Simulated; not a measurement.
Species: C$_{4}$H$_{10}$Zn, net charge 0, singlet state. 
Structure (B3LYP-D3(BJ)/def2-TZVP minimum search):
```
Zn
C 1 1.9720
H 2 1.0947 1 107.82
H 2 1.0947 3 105.69 1 -115.09
C 2 1.5357 3 109.96 4 -118.63
H 5 1.0926 2 111.85 3 -62.02
H 5 1.0926 6 106.95 2 122.77
H 5 1.0948 6 107.00 7 114.37
C 1 1.9720 4 155.87 2 179.47
H 9 1.0947 1 107.82 4 -12.93
H 9 1.0947 10 105.69 1 -115.09
C 9 1.5357 10 109.96 11 -118.63
H 12 1.0926 9 111.85 10 -62.02
H 12 1.0926 13 106.95 9 122.77
H 12 1.0948 13 107.00 14 114.37
```

Quantity: atomisation energy (electronic, to ground-state atoms), in kJ/mol. Cores are frozen in the correlated levels unless marked. Open shells are spin-unrestricted. No spin-orbit coupling. Frozen are the shells of the preceding noble gas and the d and f shells that filled before the atom's block. Non-relativistic. The coupled-cluster limit lacks core correlation, which all-electron functionals hold. CBS marks a two-point X^-3 extrapolation of the correlation energy; Hartree-Fock from the larger set.

| level | program | atomisation energy (kJ/mol) |
|---|---|---|
| r2SCAN/def2-TZVPD | unnamed code | 5397.8 |
| r2SCANh-D4/def2-TZVPD | unnamed code + dftd4 | 5385.2 |
| CAM-B3LYP-D4/def2-TZVPD | unnamed code + dftd4 | 5402.0 |
| B2PLYP-D3(BJ)/def2-TZVPD | unnamed code + dftd3 | 5333.4 |
| CCSD/6-31G | unnamed code | ? |
| CCSD(T)/CBS(def2-TZVPPD,def2-QZVPPD) | unnamed code | 5373.2 |

Question: Fill in the missing entries.

Answer: 
- CCSD/6-31G, atomisation energy (kJ/mol): 4728.1
